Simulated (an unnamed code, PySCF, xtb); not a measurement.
Energy difference 2 R1 → P1, each structure at its B3LYP-D3(BJ)/def2-TZVP stationary point, reached from a drawn start (curvature not checked).
P1, F2H2 (SMILES F.F) (charge 0, multiplicity 1, Z-matrix in Å and degrees):
```
F
H 1 0.9278
H 1 1.8049 2 113.10
F 3 0.9318 1 165.11 2 0.00
```
R1: HF (SMILES F), charge 0, multiplicity 1.

P less R. No zero-point or thermal terms. One arrangement of each flexible species, with no search for the lowest. No counterpoise correction.

Correlated levels freeze the cores. CBS(a, b) extrapolates the correlation energy as X⁻³ and adds the Hartree–Fock energy of set b.

The values were computed with the unnamed code (Gaussian basis) for Hartree–Fock, density functionals and correlated methods; PySCF for the D3/D4 terms; xtb for the GFN methods. Each number belongs to the level named beside it.

The comparison value is -4.63 kcal/mol (CCSD(T)/CBS(aug-cc-pVTZ, aug-cc-pVQZ)). It is a level with limits of its own, not the exact answer.

Problem. Order these levels by how close they come to the comparison value for the reaction energy, closest first: revPBE/def2-TZVPPD, GFN1-xTB, HF/aug-cc-pVQZ, r2SCAN-D3(BJ)/def2-TZVPPD, PBE0/def2-TZVPPD. Give each level's value less the comparison value.

Solution. PBE0/def2-TZVPPD (0.00 kcal/mol), GFN1-xTB (0.20 kcal/mol), r2SCAN-D3(BJ)/def2-TZVPPD (-0.45 kcal/mol), HF/aug-cc-pVQZ (1.19 kcal/mol), revPBE/def2-TZVPPD (1.45 kcal/mol)

The unnamed code is a quantum-chemistry and plane-wave program.
